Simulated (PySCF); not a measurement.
CN, charge +1, singlet, geometry from GFN2-xTB (a state made from the parent by changing its charge); CCSD/def2-SV(P) in PySCF.

This input is right and runs as meant.

The PySCF input:
```python
from pyscf import gto, scf, cc

mol = gto.Mole()
mol.atom = '''
    C    -0.00000000   -0.00000000   -0.59337256
    N     0.00000000    0.00000000    0.50860505
'''
mol.basis = 'def2-sv(p)'
mol.charge = 1
mol.verbose = 4
mol.build()

mf = scf.RHF(mol)
mf.kernel()

mycc = cc.CCSD(mf)
mycc.kernel()
print('E(CCSD) = %.10f' % mycc.e_tot)
mf.analyze()
```

It converges to -91.86470 Eh.

Edit:
```diff
 mf = scf.RHF(mol)
+mf.max_cycle = 4
 mf.kernel()
```

**Question.** What does the program do after this edit?

**Answer.** max_cycle is too small for the SCF. The SCF doesn't converge (`SCF not converged.`), but the program goes on to run CCSD on the unconverged orbitals and prints -91.86666 Eh.

Edit:
```diff
 mf = scf.RHF(mol)
-mf.kernel()
```

**Question.** What happens when this is run?

**Answer.** The SCF wasn't run ahead of the correlated step. The program accepts it and gives the same energy as the correct input, -91.86470 Eh, so here the slip does no harm.

Edit:
```diff
+N     0.00000000    0.00000000    0.50860505
```

**Question.** Predict the outcome of the edited job.

**Answer.** The line of atom 2 was pasted twice. The program stops before any SCF cycle: `RuntimeError: Electron number 19 and spin 0 are not consistent`.

Edit:
```diff
-mycc = cc.CCSD(mf)
+mycc = cc.CCSD(mf, frozen=4)
 mycc.kernel()
```

**Question.** What does the program do after this edit?

**Answer.** frozen was given the number of core electrons, but it counts orbitals, so two valence orbitals are frozen along with the two 1s cores. The run ends without an error, but with the wrong result: -91.63961 Eh against -91.86470 Eh for the correct input (141.2 kcal/mol).
